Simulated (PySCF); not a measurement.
# Inner-shell spinors of the heavy atoms in InH2(CN) (SMILES [H][In]([H])[C]#N)

Cartesian coordinates in Å; atom numbers follow the order of the lines, from 1:
```xyz
5

In    0.4123    0.6822   -0.0012
H     2.1169    0.5240    0.0604
H    -0.5913    2.0692   -0.0427
C    -0.6435   -1.1882   -0.0317
N    -1.2195   -2.1976   -0.0469
```

Method: core levels at PBE0/pcJ-1 (dyall-v2z on In), gas phase, Gaussian nuclear model, PBE0-D3(BJ)/def2-SVP geometry; PySCF 2.14.0.

Spinor energies are not binding energies: they lack relaxation and carry the functional's self-interaction error, while the splittings of deep shells compare well with spectra.

(1) List the spinor energies −ε of In1 between 25 eV and 9 keV with their spin–orbit splittings (spin–orbit X2C-1e with SNSO screening).

(2) What binding energies does ΔSCF with one localised hole give?

Results:

(1) 
| shell | −ε (eV) | splitting (eV) |
| --- | --- | --- |
| 2s | 4186.3 |  |
| 2p1/2 | 3900.9 | 210.49 |
| 2p3/2 | 3690.4 |  |
| 3s | 805.5 |  |
| 3p1/2 | 690.2 | 38.46 |
| 3p3/2 | 651.7 |  |
| 3d3/2 | 448.2 | 7.75 |
| 3d5/2 | 440.5 |  |
| 4s | 127.30 |  |
| 4p1/2 | 89.10 | 6.75 |
| 4p3/2 | 82.34 |  |

(2) 
```csv
atom,line,binding energy (eV),−ε less binding energy (eV),partner line (eV)
In1,3d5/2,450.83,-10.36,3d3/2 458.58
```

−ε falls short of the binding energy where the functional's self-interaction lifts the orbital by more than relaxation lowers the ion. The partner line adds the orbital splitting. Absolute values are off by a few eV, shifts between compounds are better.

Cost: the PySCF run behind this (5 atoms in its input) needed 42 s of wall time on one thread of Arm Neoverse V2, with a peak memory of 0.78 GiB. The host was shared with other jobs, which can slow a run.
